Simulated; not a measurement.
`C[NH][GeH2][NH]C` + NH₃ → `C[NH][GeH2][NH2]` + CH₃NH₂  (ligand exchange at a Ge–N bond)

Isolated molecules relaxed with PBE0-D4/def2-TZVP; ΔE leaves out vibrations. CBS: MP2 limit from def2 TZ/QZ plus the TZ coupled-cluster correction, frozen cores. This one scheme is used for every species. For Ge outer-core shells are correlated without core-valence functions, which leaves a few kJ/mol of doubt a bond. Scalar relativity is left out up to krypton. One conformer a species, not always the lowest.

`C[NH][GeH2][NH]C`:

```xyz
15

C     0.372    2.076   -0.451
N    -0.287    1.303    0.583
Ge    0.465   -0.259    1.167
N     0.405   -1.369   -0.286
C    -0.876   -1.795   -0.813
H     1.244    2.648   -0.102
H    -0.329    2.779   -0.910
H     0.715    1.401   -1.239
H    -0.679    1.877    1.314
H    -0.399   -0.688    2.377
H     1.962   -0.184    1.548
H     1.092   -2.107   -0.276
H    -1.372   -2.577   -0.221
H    -1.549   -0.936   -0.856
H    -0.764   -2.169   -1.836
```

NH₃:

Cartesian coordinates in Å:
```
N 0.015 0.127 0.251
H -0.909 0.206 -0.155
H 0.666 0.527 -0.413
H 0.228 -0.860 0.317
```

`C[NH][GeH2][NH2]`:

Z-matrix (Å, degrees):
```
C
N 1 1.447
H 1 1.094 2 110.4
H 1 1.100 2 114.7 3 -121.9
H 1 1.094 2 109.5 3 117.4
Ge 2 1.828 1 120.7 3 -162.9
H 2 1.010 1 112.8 3 59.1
N 6 1.832 2 104.0 1 170.6
H 6 1.549 2 116.6 1 -74.0
H 6 1.547 2 104.7 1 47.2
H 8 1.010 6 115.1 2 163.2
H 8 1.010 6 114.9 2 -68.5
```

CH₃NH₂:

Cartesian coordinates in Å:
```
C -0.564 0.070 0.018
N 0.833 -0.248 0.264
H -0.771 0.575 -0.937
H -0.936 0.710 0.821
H -1.154 -0.849 0.043
H 1.397 0.592 0.255
H 1.195 -0.850 -0.464
```

| species | MP2/CBS(def2) energy (Eh) |
| --- | --- |
| `C[NH][GeH2][NH]C` | -2267.55628 |
| NH₃ | -56.48866 |
| `C[NH][GeH2][NH2]` | -2228.32819 |
| CH₃NH₂ | -95.71376 |

**Question.** Work out ΔE.

**Answer.** ΔE = (-2228.32819) + (-95.71376) − (-2267.55628) − (-56.48866) = 0.00299 Eh = +7.9 kJ/mol. CCSD(T)/CBS gives +6.2 kJ/mol.

Largest T1 diagnostic among the species: 0.011.

In def2-TZVPP, CCSD(T) changes the Hartree–Fock value by +10.4 kJ/mol (the triples alone add +1.7 kJ/mol) and MP2 changes it by +12.0 kJ/mol. The D4 term adds +7.0 kJ/mol with B3LYP and +4.2 kJ/mol with PBE0; it sums over pairs of atoms, weighted by their polarisabilities, and B3LYP, whose exchange is more repulsive, gets the larger term.

B3LYP here is the variant with VWN-RPA as its local correlation; programs differ in this.

Wall-clock times of runs on species here (4 to 15 atoms): PBE0-D4/def2-TZVPP single point (4 runs), 0.46 to 14 s each on 2 to 4 threads, plus one NVIDIA H100 GPU for one of the runs; PBE0-D4/def2-TZVP relaxation (4 runs), 2.4 to 35 s each on 2 to 4 threads, plus one NVIDIA H100 GPU for one of the runs; CCSD(T)/def2-TZVPP single point (4 runs), 1.6 to 53 s each on 2 to 4 threads, plus one NVIDIA H100 GPU for one of the runs; PBE0-D4/def2-TZVP vibrational analysis (3 runs), 7.5 to 95 s each on 2 to 4 threads. They ran on AMD EPYC 7R13 or Intel Xeon 6975P-C (where recorded). Some hosts and some GPUs were shared, so the times are rough. The program was a development build.
